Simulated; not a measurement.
Reactions of CH3BrClFSi, SMILES `F[SiH2]C(Cl)Br`.

Calculated with an electronic-structure code (gas phase, PBE0-D4/def2-TZVP geometries, no zero-point term in ΔE). CCSD(T)/CBS is the MP2 limit (def2-TZVPP, def2-QZVPP) plus CCSD(T) − MP2 in def2-TZVPP, frozen cores. This one scheme is used for every species. Open shells (•) are unrestricted, without spin–orbit coupling. For Br outer-core shells are correlated without core-valence functions, which leaves a few kJ/mol of doubt a bond. Scalar relativity is left out up to krypton. One conformer a species, not always the lowest. Close contacts that the SMILES don't draw, and that count in the energies: H···Al 1.95 Å in `CB[NH][AlH2]`; Br···B 2.46 Å in `CBC(Cl)Br`.

(1) Order these by ΔE at CCSD(T)/CBS, lowest first. (An estimate is asked.)
A. `F[SiH2]C(Cl)Br` + `CB[NH][AlH2]` → `F[SiH2][NH][AlH2]` + `CBC(Cl)Br`
B. `F[SiH2]C(Cl)Br` + `Cl[SiH]1C[SiH2]1` → `F[SiH2][SiH]1C[SiH2]1` + `ClC(Cl)Br`
C. `F[SiH2]C(Cl)Br` + CH₃OH → `CO[SiH2]F` + `ClCBr`
D. `F[SiH2]C(Cl)Br` + `BC` → `F[SiH3]` + `BCC(Cl)Br`
E. `F[SiH2]C(Cl)Br` + `OCF` → `FCO[SiH2]F` + `ClCBr`
F. `F[SiH2]C(Cl)Br` → `Cl[CH]Br`• + `F[SiH2]`•
G. `F[SiH2]C(Cl)Br` → `FC(Cl)Br` + `[SiH2]`
H. `F[SiH2]C(Cl)Br` + H₂ → `[SiH3]C(Cl)Br` + H–F

Largest T1 diagnostic: 0.014, for `F[SiH2]`•.

Results:

(1) C (-27.1 kcal/mol), E (-24.6 kcal/mol), A (+3.0 kcal/mol), D (+6.8 kcal/mol), H (+27.1 kcal/mol), B (+39.8 kcal/mol), F (+90.4 kcal/mol), G (+108.0 kcal/mol).

Wall times of runs on species here (2 to 12 atoms): PBE0-D4/def2-TZVPP single point (22 runs), 0.05 to 4.3 s each; MP2/def2-QZVPP single point (15 runs), 4.3 to 31 s each; PBE0-D4/def2-TZVP relaxation (22 runs), 0.15 to 50 s each; CCSD(T)/def2-TZVPP single point (22 runs), 0.1 s to 6.8 min each. They ran on 2 to 4 threads of various AMD EPYC and Arm Neoverse processors (where recorded). Some hosts were shared with other jobs. The program was a development build.
